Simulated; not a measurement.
`CN(C)[Si]N` + `[Cl][Zn][Br]` → `N[Si]Br` + `C[N](C)[Zn][Cl]`  (redistribution)

Isolated molecules relaxed with PBE0-D4/def2-TZVP; ΔE leaves out vibrations. CCSD(T)/CBS adds triple-zeta CCSD(T) − MP2 to the extrapolated MP2 energy (def2 sets, frozen cores). Functionals use def2-TZVPP. HSE06 is defined as in plane-wave codes. For Br outer-core shells are correlated without core-valence functions, which leaves a few kJ/mol of doubt a bond. Scalar relativity is left out up to krypton. One conformer a species, not always the lowest.

CCSD(T)/CBS gives +104.1 kJ/mol.

Q: Another level gave +87.8 kJ/mol. Which?
A. HSE06/def2-TZVPP
B. BHLYP-D4/def2-TZVPP
C. BLYP-D4/def2-TZVPP
D. r2SCAN0-D4/def2-TZVPP

A: C. BLYP-D4 87.8, HSE06 96.9, r2SCAN0-D4 104.4, BHLYP-D4 109.7 kJ/mol.

Largest T1 diagnostic among the species: 0.014.

In def2-TZVPP, CCSD(T) changes the Hartree–Fock value by −24.9 kJ/mol (the triples alone add −3.1 kJ/mol) and MP2 changes it by −28.2 kJ/mol. Leaving LDA and LC-ωPBE aside and taking each functional with its dispersion term where it has one, the values, not all of them listed here, spread over 22.6 kJ/mol, from PBE-D4 to BHLYP-D4. LDA lies +4.2 kJ/mol from PBE without D4.

CCSD(T)/CBS has its own doubt, a few kJ/mol and more with outer-core shells, so smaller differences from it don't rank the levels.

Wall-clock times of runs on species here (3 to 13 atoms): BLYP-D4/def2-TZVPP single point (4 runs), 0.95 to 2.9 s each on 4 to 8 threads; CCSD(T)/def2-TZVPP single point (2 runs), 14 s to 4.5 min each on 4 threads. They ran on Arm Neoverse V1 or Arm Neoverse V2. The hosts were shared, and the program was a development build.
